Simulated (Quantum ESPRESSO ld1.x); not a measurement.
At+, configuration [Hg] 6p4 (the NIST ground configuration). Method: Dirac Kohn-Sham, PBE, spin-unpolarised, spherical densities, point nucleus; open shells are shared between the two j in proportion to 2j + 1; computed with ld1.x of Quantum ESPRESSO 7.5.

Radial electron density D(r) = 4 pi r^2 rho(r):

```
   r/bohr * D(r) (the largest magnitude, 161, reaches the edge; | marks zero)
 0.002319 |               *
   0.0027 |                  *
 0.003118 |                     *
  0.00363 |                        *
 0.004225 |                            *
 0.004919 |                                *
 0.005726 |                                   *
 0.006667 |                                      *
 0.007761 |                                         *
 0.009035 |                                          *
  0.01052 |                                          *
  0.01224 |                                          *
  0.01425 |                                        *
  0.01659 |                                      *
  0.01932 |                                     *
  0.02249 |                                      *
  0.02618 |                                        *
  0.03048 |                                            *
  0.03548 |                                                 *
  0.04131 |                                                     *
  0.04809 |                                                      *
  0.05599 |                                                    *
  0.06518 |                                               *
  0.07527 |                                            *
  0.08763 |                                           *
    0.102 |                                              *
   0.1188 |                                                  *
   0.1383 |                                                   *
    0.161 |                                              *
   0.1874 |                                     *
   0.2181 |                              *
   0.2539 |                              *
   0.2956 |                                  *
   0.3442 |                                   *
   0.4007 |                              *
   0.4664 |                      *
    0.543 |               *
   0.6321 |           *
   0.7359 |         *
   0.8567 |        *
   0.9974 |       *
    1.161 |    *
    1.352 |   *
    1.574 |  *
    1.817 | *
    2.116 |*
    2.463 |*
    2.867 |*
    3.338 *
    3.886 *
    4.524 *
    5.266 *
    6.131 *
    7.137 *
    8.309 *
```

D(r) has 4 maxima, at r = 0.0101, 0.0470, 0.131, 0.333 bohr, and minima at 0.0203, 0.0835, 0.236 bohr, inside which lie 2.05, 11.00, 30.09 electrons.

The calculation behind this needed 1.6 s of wall time on one thread (processor not recorded).
